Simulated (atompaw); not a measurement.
# PBE PAW (atompaw) dataset for Tc, scalar-relativistic all-electron reference.

```json
{
  "Element": "technetium",
  "Generator": "atompaw 4.2.0.5",
  "Type": "PAW",
  "Functional": "PBE",
  "Relativity": "scalar-relativistic",
  "Frozen core": "[Ar] 3d10",
  "Valence charge": "15",
  "Reference configuration": "4s2 4p6 4d5 5s1.75 5p0.25",
  "Partial waves": "4s (bound): rc 1.15 bohr; 5s (bound): rc 2.45 bohr; 4p (bound): rc 2.05 bohr; 5p (bound): rc 2.05 bohr; 4d (bound): rc 2.45 bohr; 4d channel at 0.26 Ry: rc 2.45 bohr",
  "Local potential": "bessel scheme, radius 1.70 bohr",
  "Core correction": "smooth core density matched at 2.00 bohr",
  "Augmentation charge": "besselshape compensation charge, radius 2.05 bohr; PAW radius 2.45 bohr; waves and projectors: custom rrkj gramschmidtortho"
}
```

All-electron outer shells of the reference configuration (PBE, scalar-relativistic, ld1.x):

| shell | level (eV) | outermost node (bohr) | outermost maximum (bohr) |
| --- | --- | --- | --- |
| 3p | -416.37 | 0.16 | 0.36 |
| 3d | -250.27 | – | 0.31 |
| 4s | -73.77 | 0.50 | 0.95 |
| 4p | -45.73 | 0.51 | 1.03 |
| 4d | -7.03 | 0.50 | 1.27 |
| 5s | -5.29 | 1.28 | 2.72 |
| 5p | -1.60 | 1.45 | 3.63 |

(1) Estimate the cutoffs (Ry, on a coarse ladder) from which the occupation-weighted sum of valence levels, in a spherical-Bessel basis at the reference potential, stays within 10 and 1 mRy of its value at 400 Ry.

(2) Does the potential have ghost states?

(3) Is the overlap operator S = 1 + Σ q|β⟩⟨β| positive definite (Bessel basis up to 400 Ry)?

## Answers

(1) 30 Ry and 60 Ry.

(2) No extra level below or beside the all-electron valence levels (s, p, d, f tested).

(3) Yes: its lowest eigenvalue is 0.09 (p channel).

The atompaw run behind this needed 3.6 s on one thread (processor not recorded).
